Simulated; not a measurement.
Cu(CO)Br (CuCBrO). Total charge 0; singlet. Geometry PBE0-D4/def2-SVP, basis def2-TZVP.

| atom | x (Å) | y (Å) | z (Å) |
| --- | --- | --- | --- |
| Cu1 | 0.379 | -0.125 | -0.499 |
| C2 | -0.722 | 0.219 | 0.908 |
| O3 | -1.391 | 0.440 | 1.790 |
| Br4 | 1.734 | -0.534 | -2.199 |

```csv
run,HOMO (eV),LUMO (eV)
A,-6.62,-3.77
B,-9.65,-0.35
C,-6.33,-3.38
D,-7.43,-2.61
E,-6.40,-3.48
F,-9.83,1.14
```

Q: The runs used HF, LDA (SPW92), PBE, PBE0, revPBE, ωB97X-V. Estimate which is which.

A: A LDA (SPW92) (0 % exact exchange); B ωB97X-V (range-separated); C revPBE (0 % exact exchange); D PBE0 (25 % exact exchange); E PBE (0 % exact exchange); F HF (100 % exact exchange). Exact exchange lowers occupied and raises empty levels; among semilocal functionals meta-GGAs tend to open the gap a little, and such runs are hard to tell apart. The gap grows from 2.85 eV (LDA (SPW92)) to 10.97 eV (HF).

Timing: 6 timed runs behind this (inputs of 4 atoms) took 0.65 to 4.8 s of wall time each (median 1.2 s), on 4 threads of Arm Neoverse V2. The hosts were shared, so the times are rough. The program was a development build.
